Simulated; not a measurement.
Re+, 74 electrons, occupied as [Xe] 4f14 5d5 6s1. Calculated with a radial shooting solver on a logarithmic mesh with Libxc functionals: Dirac Kohn-Sham, LDA (Slater exchange, Perdew-Wang correlation), spin-unpolarised, spherical densities, point nucleus; open shells are shared between the two j in proportion to 2j + 1; speed of light set to 205.554 atomic units (1.5 times the physical value, a model run).

Unscreened Slater integrals over Kohn-Sham orbitals (cm^-1). Large and small components are both included.

F0(6s1/2,6s1/2): 65665
F0(6s1/2,5d5/2): 77096
G2(6s1/2,5d5/2): 19225
F0(6s1/2,5d3/2): 77355
G2(6s1/2,5d3/2): 18599
F0(6s1/2,5p3/2): 81770
G1(6s1/2,5p3/2): 5785.2
F0(5d5/2,5d5/2): 108660
F2(5d5/2,5d5/2): 55254
F4(5d5/2,5d5/2): 36098
F0(5d5/2,5d3/2): 109540
F2(5d5/2,5d3/2): 55717
G2(5d5/2,5d3/2): 55703
G4(5d5/2,5d3/2): 36405
F0(5d5/2,5p3/2): 126750
F2(5d5/2,5p3/2): 60979
G1(5d5/2,5p3/2): 72910
G3(5d5/2,5p3/2): 44722
F0(5d3/2,5d3/2): 110440
F2(5d3/2,5d3/2): 56211
F0(5d3/2,5p3/2): 128170
F2(5d3/2,5p3/2): 62151
G1(5d3/2,5p3/2): 74905
G3(5d3/2,5p3/2): 45951
F0(5p3/2,5p3/2): 158550
F2(5p3/2,5p3/2): 85272

The calculation behind this took 0.17 s of wall time on one thread (processor not recorded).
